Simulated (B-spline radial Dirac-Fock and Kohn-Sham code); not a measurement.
# Elastic scattering of 6.39 keV electrons by the Hs atom

Model: relativistic (Dirac) partial waves in the static field of the Dirac-Fock atom with Furness-McCarthy exchange, without polarisation or absorption potentials. Program: a radial B-spline solver.

Input file task.json (cfg lists n, l and occupation; rrms is the nuclear radius in fm):

```json
{"items": [{
  "Z": 108,
  "q": 0,
  "cfg": [[1, 0, 2], [2, 0, 2], [2, 1, 6], [3, 0, 2], [3, 1, 6], [3, 2, 10], [4, 0, 2], [4, 1, 6], [4, 2, 10], [4, 3, 14], [5, 0, 2], [5, 1, 6], [5, 2, 10], [5, 3, 14], [6, 0, 2], [6, 1, 6], [6, 2, 6], [7, 0, 2]],
  "A": 269,
  "rrms": 5.9666,
  "do": "elastic",
  "energies": [[6390.0, 0]],
  "theta": [0, 10, 20, 30, 40, 50, 60, 70, 80, 90, 100, 110, 120, 130, 140, 150, 160, 170, 180]
}]}
```

Run with: `python xray2_run.py task.json out`

```tsv
θ (°)	dσ/dΩ (Å²/sr)	Sherman function
0	93.6	0.000
10	1.59	0.003
20	0.231	-0.012
30	0.0777	-0.024
40	0.0360	0.055
50	0.0190	0.123
60	0.0109	0.000
70	0.00796	-0.241
80	0.00780	-0.238
90	0.00800	-0.034
100	0.00696	0.204
110	0.00455	0.446
120	0.00216	0.571
130	0.00185	-0.253
140	0.00508	-0.433
150	0.0117	-0.272
160	0.0198	-0.153
170	0.0264	-0.069
180	0.0289	0.000
```

The total elastic cross section is 1.41 Å², the first transport cross section 0.119 Å² and the second, weighted with (3/2) sin²θ, 0.152 Å². The mean deflection is ⟨1 − cos θ⟩ = 0.0843, and 3.1 % of the collisions scatter beyond 90°.

On this grid of angles the cross section has minima near 80°, 130°.

Values without a named source are computed, but for edge energies of neutral atoms, which are taken from tables.
